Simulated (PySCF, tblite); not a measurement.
Isomers of C8H9 (doublet state). Method: GFN2-xTB as coded in tblite; computed harmonic values from a numerical Hessian at the method's own geometry, unscaled. Errors from tens to a few hundred cm⁻¹ against measured bands are possible. One conformer each. Open shells enter through the occupations alone, without spin polarisation, and single modes of such species can be off by tens of per cent.

Electronic energies: B3LYP/pcH-1 single points on the GFN2-xTB geometries (PySCF, gas phase).

```tsv
SMILES	electronic energy, lowest = 0 (kcal/mol)
C=CC/C=[C]\C#CC	0.0
[H]/[C]=C\[C@@H]1C=C1C(=C)C	32.3
[CH2]C#CCC(C)=C=C	3.1
```

Task: How do GFN2-xTB zero-point energies change the relative energies?

Result: 
| SMILES | ZPE (kcal/mol) | of it from modes above 1550 cm⁻¹ | electronic (kcal/mol) | with ZPE, lowest = 0 (kcal/mol) | lowest mode (cm⁻¹) | rings |
| --- | --- | --- | --- | --- | --- | --- |
| C=CC/C=[C]\C#CC | 84.0 | 47.0 | 0.0 | 0.0 | 11 | 0 |
| [CH2]C#CCC(C)=C=C | 83.2 | 45.1 | 3.1 | 2.3 | 31 | 0 |
| [H]/[C]=C\[C@@H]1C=C1C(=C)C | 83.9 | 47.0 | 32.3 | 32.2 | 51 | 1 |

The zero-point energies span 0.8 kcal/mol, from `[CH2]C#CCC(C)=C=C` to `C=CC/C=[C]\C#CC`. The order is unchanged.

Task: And how do the electronic energies of GFN2-xTB itself compare?

Result: `C=CC/C=[C]\C#CC` 0.0; `[CH2]C#CCC(C)=C=C` 2.4; `[H]/[C]=C\[C@@H]1C=C1C(=C)C` 31.6 kcal/mol, lowest = 0. Against the energies above, taken from the same isomer `C=CC/C=[C]\C#CC`, the largest difference is 0.7 kcal/mol.

Wall times with 17 atoms in the input: PySCF (3 runs), 2.8 to 3.3 min each. They ran on one thread of AMD EPYC or Intel Xeon at 2.5 GHz. The hosts were shared, so the times are rough.
